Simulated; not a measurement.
`N[SiH]([GaH2])[TeH]`. Charge 0, multiplicity 1. Te takes the def2 core potential.

Cartesian coordinates in Å:
```
N 1.725 -0.945 -0.654
Si 0.093 -0.461 -0.597
Ga -0.630 1.708 -0.003
Te -0.936 -0.435 1.893
H 2.012 -1.905 -0.553
H 2.464 -0.299 -0.431
H -0.724 -1.539 -1.209
H 0.472 2.601 0.659
H -2.062 2.169 -0.410
H -2.415 -0.894 1.303
```

Q: What are the harmonic wavenumbers in cm⁻¹ at PBE0-D4/def2-TZVP (finite differences of forces, unscaled)? (An estimate is asked.)

A: The calculation gave: 91, 121, 132, 221, 264, 314, 339, 386, 396, 433, 479, 538, 618, 704, 733, 882, 913, 1578, 1967, 1994, 2155, 2220, 3605, 3706.

Q: Is this a minimum?

A: Yes, all 24 modes are real.

Q: Give the ideal-gas thermochemistry at 298.15 K and 1 bar (rigid rotor, harmonic oscillator; point group C1, symmetry number 1).

A: Zero-point energy 148.3 kJ/mol; H(298) − E = 173.2 kJ/mol; entropy 390.0 J/(mol·K), of which translation 177.5, rotation 123.8, vibration 88.7; G(298) − E = 56.9 kJ/mol. Modes under 100 cm⁻¹ are hindered rotations or soft bends, so the harmonic entropy is rough.

Q: Rotational constants (cm⁻¹)?

A: 0.06547, 0.03825, 0.02589.

Wall times of runs on this molecule (10 atoms): PBE0-D4/def2-TZVP relaxation, 57 s; PBE0-D4/def2-TZVP vibrational analysis, 1.9 min. They ran on 4 threads of Intel Xeon 6985P-C. The hosts were shared with other jobs. The program was a development build.
